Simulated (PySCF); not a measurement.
Isomers of C12H8, one GFN2-xTB conformer each. Single-point energies are computed at PBE0/pcSseg-1 (PySCF, gas phase, no added dispersion term), electronic only.

Question: Rank them by PBE0/pcSseg-1 energy, lowest first (kJ/mol).
A. `[CH:1]#[C:2]/[CH:3]=[C:4](\[C:5]#[CH:6])[c:7]1[cH:8][cH:9][cH:10][cH:11][cH:12]1` with C3–C4–C7–C8 151°
B. `C1c2c(cccc2C#C)C(=C)C=1`
C. `C1=Cc2cccc3cccc1c23` (acenaphthylene)
D. `C#Cc1ccc2cccccc1-2`
E. `C#Cc1ccc2cccc-2cc1`
F. biphenylene, `c1ccc2c(c1)-c1ccccc1-2`
G. `C#Cc1cccc2cccc-2c1`

Answer: C (0.0), F (149.6), B (246.4), D (276.0), G (294.6), E (295.4), A (419.4).

As drawn, the highest has a C≡C bond, which the lowest lacks. Neighbours about 10 kJ/mol apart or less (C#Cc1cccc2cccc-2c1 and C#Cc1ccc2cccc-2cc1) can change places with a better method, another conformer or zero-point energy. GFN2-xTB itself gives, in the same order: 0.0, 139.9, 230.1, 270.5, 276.5, 275.8, 394.4. Both levels put the same isomer lowest; measured from each level's own lowest isomer, the values differ by up to 25.0 kJ/mol (C#C/C=C(\C#C)c1ccccc1: 394.4 against 419.4).

Question: Which frontier levels, dipoles and rotational constants go with these structures?

Answer: 
| SMILES | HOMO (eV, PBE0/pcSseg-1) | LUMO (eV) | dipole (D) | A, B, C (MHz) |
| --- | --- | --- | --- | --- |
| C1=Cc2cccc3cccc1c23 | -6.40 | -2.17 | 0.37 | 1536, 1234, 684.4 |
| c1ccc2c(c1)-c1ccccc1-2 | -5.92 | -1.49 | 0.01 | 2834, 685.8, 552.2 |
| C#Cc1cccc2c1C=CC2=C | -6.37 | -2.00 | 1.26 | 1760, 831.1, 564.5 |
| C#Cc1ccc2cccccc1-2 | -5.72 | -2.31 | 2.13 | 1831, 788.6, 551.2 |
| C#Cc1cccc2cccc-2c1 | -5.82 | -2.31 | 0.70 | 2044, 699.2, 521.0 |
| C#Cc1ccc2cccc-2cc1 | -5.90 | -2.51 | 0.60 | 2879, 600.9, 497.1 |
| C#C/C=C(\C#C)c1ccccc1 | -6.47 | -1.95 | 0.70 | 2165, 568.4, 461.2 |

Run times: 7 timed runs behind this (PBE0/pcSseg-1 NMR shielding; inputs of 20 atoms) needed 54 to 61 s of wall time each (median 58 s), on one thread of Arm Neoverse V1 or Intel Xeon Platinum 8488C (where recorded). Some hosts were shared with other jobs.
